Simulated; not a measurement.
Two members of one family (1-butyl-3-methylimidazolium salts), computed with an electronic-structure code in the gas phase. The two geometries come from different levels. Binding counts from free atoms in the multiplicity of their measured ground term, without zero-point energy. The structures are stationary points that may keep the symmetry of their start.

First: 1-butyl-3-methylimidazolium dicyanamide (singlet, charge 0, r2SCAN-D4/def2-SVP geometry).

Cartesian coordinates in Å:
```
C -1.389 -0.430 -4.037
C -0.428 -0.574 -2.865
C -1.033 -1.341 -1.692
C -0.090 -1.537 -0.511
N 0.343 -0.265 0.082
C 1.586 0.323 -0.025
C 1.573 1.442 0.762
N 0.312 1.522 1.318
C -0.102 2.521 2.296
C -0.409 0.472 0.906
H -1.699 -1.416 -4.424
H -0.933 0.126 -4.869
H -2.304 0.109 -3.737
H 0.494 -1.090 -3.197
H -0.107 0.427 -2.525
H -1.953 -0.838 -1.344
H -1.350 -2.347 -2.022
H -0.555 -2.104 0.315
H 0.828 -2.063 -0.818
H 2.379 -0.117 -0.623
H 2.358 2.146 1.026
H -1.090 2.245 2.683
H -0.150 3.510 1.820
H 0.638 2.505 3.114
H -1.406 0.206 1.250
N 2.260 1.070 3.755
C 1.724 0.017 3.786
N 1.187 -1.168 3.849
C 0.133 -1.497 3.169
N -0.816 -1.855 2.556
```

```json
{"level": "PBE-D4/def2-SVP", "HOMO (eV)": "-4.30", "LUMO (eV)": "-1.98", "gap (eV)": "2.32", "binding per atom (eV)": "4.72"}
{"level": "PBE-D4/def2-TZVP", "HOMO (eV)": "-4.58", "LUMO (eV)": "-2.07", "gap (eV)": "2.51", "binding per atom (eV)": "4.66"}
{"level": "r2SCAN-D4/def2-TZVP", "HOMO (eV)": "-4.81", "LUMO (eV)": "-1.91", "gap (eV)": "2.90", "binding per atom (eV)": "4.48"}
{"level": "PBE0-D4/def2-SVP", "HOMO (eV)": "-5.51", "LUMO (eV)": "-1.05", "gap (eV)": "4.46", "binding per atom (eV)": "4.59"}
{"level": "PBE0-D4/def2-TZVP", "HOMO (eV)": "-5.74", "LUMO (eV)": "-1.12", "gap (eV)": "4.62", "binding per atom (eV)": "4.53"}
```

Second: 1-butyl-3-methylimidazolium nonaflate (singlet, charge 0, PBE-D4/def2-SVP geometry).

```xyz
42

C     4.6838    0.9566    3.1022
C     4.0228    1.0982    1.7307
C     2.4932    1.1540    1.8016
C     1.7938    1.3317    0.4551
N     2.0292    0.2089   -0.4674
C     2.8237    0.2150   -1.5943
C     2.6054   -0.9740   -2.2510
N     1.6817   -1.6832   -1.5069
C     1.0016   -2.9147   -1.9034
C     1.3342   -0.9416   -0.4390
H     4.4256    1.8087    3.7645
H     5.7895    0.9191    3.0214
H     4.3543    0.0287    3.6148
H     4.3960    2.0177    1.2263
H     4.3331    0.2502    1.0794
H     2.0991    0.2401    2.2999
H     2.1751    2.0019    2.4453
H     0.6902    1.3993    0.5624
H     2.1500    2.2405   -0.0670
H     3.4642    1.0643   -1.8468
H     3.0207   -1.3639   -3.1840
H     1.1326   -3.6893   -1.1239
H     1.4406   -3.2727   -2.8524
H    -0.0770   -2.6691   -2.0230
H     0.5336   -1.1718    0.2743
O    -1.5923   -1.3647   -1.4333
S    -1.3810    0.0911   -1.1370
O    -1.1773    0.3900    0.3275
O    -0.4293    0.7950   -2.0470
C    -3.0471    0.8927   -1.5273
F    -3.0330    2.1627   -1.0620
F    -3.1845    0.9272   -2.8753
C    -4.3184    0.1725   -0.9762
F    -4.4775   -1.0023   -1.6227
F    -5.3824    0.9781   -1.2826
C    -4.3686   -0.0972    0.5613
F    -3.5807   -1.1540    0.8561
F    -3.9441    0.9956    1.2378
C    -5.8044   -0.4315    1.0870
F    -5.7053   -0.9066    2.3420
F    -6.5790    0.6634    1.1109
F    -6.3920   -1.3666    0.3220
```

Question: Estimate how these quantities change from the first to the second (second minus first).

Answer: 
| level | Δ HOMO (eV) | Δ LUMO (eV) | Δ gap (eV) | Δ binding per atom (eV) |
| --- | --- | --- | --- | --- |
| PBE-D4/def2-SVP | -0.81 | -0.10 | 0.71 | -0.14 |
| PBE-D4/def2-TZVP | -0.94 | -0.13 | 0.81 | -0.14 |
| r2SCAN-D4/def2-TZVP | -1.09 | -0.15 | 0.94 | -0.13 |
| PBE0-D4/def2-SVP | -1.39 | -0.13 | 1.26 | -0.18 |
| PBE0-D4/def2-TZVP | -1.45 | -0.15 | 1.30 | -0.17 |

Wall-clock times: PBE-D4/def2-SVP single point (5 runs, 30 to 42 atoms), 7.5 to 21 s each on 2 to 4 threads, plus one NVIDIA H100 GPU for one of the runs; PBE-D4/def2-TZVP single point (5 runs, 30 to 42 atoms), 18 to 30 s each on 2 to 4 threads, plus one NVIDIA H100 GPU for 4 of the runs; PBE0-D4/def2-TZVP single point (5 runs, 30 to 42 atoms), 16 to 45 s each on 2 to 4 threads, plus one NVIDIA H100 GPU for 4 of the runs; r2SCAN-D4/def2-TZVP single point (2 runs, 30 to 42 atoms), 16 to 35 s each on 2 to 4 threads, plus one NVIDIA H100 GPU for one of the runs; PBE0-D4/def2-SVP single point (5 runs, 30 to 42 atoms), 13 to 34 s each on 2 to 4 threads, plus one NVIDIA H100 GPU for one of the runs; PBE-D4/def2-SVP relaxation (42 atoms), 72 s on one NVIDIA H100 GPU, with 2 threads; r2SCAN-D4/def2-SVP relaxation (30 atoms), 4.5 min on 4 threads. They ran on 2 to 4 threads of AMD EPYC 7R13 or AMD EPYC 7R43, plus one NVIDIA H100 GPU for 12 of the runs. Launch command of the longest: `dft run in.yaml --threads 4 --pin off --events-out ev --progress --plain --max-ram 6963MiB`. Each time covers all that its run computed. The hosts and some GPUs were shared, so the times are rough. The program was a development build.
